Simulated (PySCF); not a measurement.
Predicted microwave data (wB97X-D/def2-SVPD in PySCF (dipole) on a GFN2-xTB geometry, gas phase) for one isomer of C3H8N2Si:

- Rotational constants: A = 8633, B = 1356, C = 1226 MHz
- Dipole components: |μa| = 6.44 D, |μb| = 0.16 D, |μc| = 0.34 D
- Inertial defect: -19.08 u·Å²
- κ: -0.96

Question: Which structure is it? (One computed conformer of each.)
A. `[CH2:1]=[CH:2]/[CH:3]=[N:4]/[SiH2:5][NH2:6]` with C1–C2–C3–N4 2°, C3–N4–Si5–N6 -125°, N4–Si5–N6–H -35° and -169°
B. `[SiH3]N1CCC=N1`
C. `[N:1]#[C:2][SiH2:3][CH2:4][CH2:5][NH2:6]` with C2–Si3–C4–C5 -162°, Si3–C4–C5–N6 -35°, C4–C5–N6–H -74° and 166°
D. `[NH2:1][SiH:2]([NH2:3])[C:4]1=[CH:5][CH2:6]1` with H–N1–Si2–N3 -179° and 45°, N1–Si2–N3–H 51° and -173°, N1–Si2–C4–C5 -117°
E. `[CH2:1]=[C:2]1[CH2:3][NH:4][Si@H:5]1[NH2:6]` with N4–Si5–N6–H 43° and -101°
F. `[CH:1]#[C:2][CH2:3][NH:4][SiH2:5][NH2:6]` with C2–C3–N4–Si5 82°, C3–N4–Si5–N6 180°, N4–Si5–N6–H -48° and 178°

Answer: C. It is N#C[SiH2]CCN, a near-prolate asymmetric top, point group C1. The candidates at the same level (rigid rotor, commonest isotopes):

```json
{"SMILES": "N#C[SiH2]CCN", "A (MHz)": "8633", "B (MHz)": "1356", "C (MHz)": "1226", "μa (D)": "6.44", "μb (D)": "0.16", "μc (D)": "0.34", "Δ (u·Å²)": "-19.08", "point group": "C1", "rotor": "near-prolate asymmetric top"}
{"SMILES": "C#CCN[SiH2]N", "A (MHz)": "7263", "B (MHz)": "1349", "C (MHz)": "1269", "μa (D)": "0.69", "μb (D)": "0.48", "μc (D)": "0.29", "Δ (u·Å²)": "-46.16", "point group": "C1", "rotor": "near-prolate asymmetric top"}
{"SMILES": "N[SiH](N)C1=CC1", "A (MHz)": "4992", "B (MHz)": "1800", "C (MHz)": "1611", "μa (D)": "0.01", "μb (D)": "0.03", "μc (D)": "0.13", "Δ (u·Å²)": "-68.36", "point group": "C1", "rotor": "asymmetric top"}
{"SMILES": "C=C1CN[Si@H]1N", "A (MHz)": "4382", "B (MHz)": "2588", "C (MHz)": "1827", "μa (D)": "0.76", "μb (D)": "0.90", "μc (D)": "0.48", "Δ (u·Å²)": "-34.07", "point group": "C1", "rotor": "asymmetric top"}
{"SMILES": "[SiH3]N1CCC=N1", "A (MHz)": "7410", "B (MHz)": "2048", "C (MHz)": "1668", "μa (D)": "1.17", "μb (D)": "1.91", "μc (D)": "0.02", "Δ (u·Å²)": "-12.04", "point group": "near Cs", "rotor": "asymmetric top"}
{"SMILES": "C=C/C=N/[SiH2]N", "A (MHz)": "7834", "B (MHz)": "1307", "C (MHz)": "1198", "μa (D)": "0.74", "μb (D)": "0.13", "μc (D)": "0.04", "Δ (u·Å²)": "-29.23", "point group": "C1", "rotor": "near-prolate asymmetric top"}
```

`C=C1CN[Si@H]1N` has B 91 % too high; `[SiH3]N1CCC=N1` has B 51 % too high; `C=C/C=N/[SiH2]N` has A 9 % too low; `C#CCN[SiH2]N` has A 16 % too low; `N[SiH](N)C1=CC1` has A 42 % too low. No structure here is proved a minimum.

Run times: 6 timed runs behind this (TDDFT wB97X-D/def2-SVPD; inputs of 14 atoms) took 42 to 62 s of wall time each (median 53 s), on one thread of Arm Neoverse N1. The hosts were shared with other jobs.
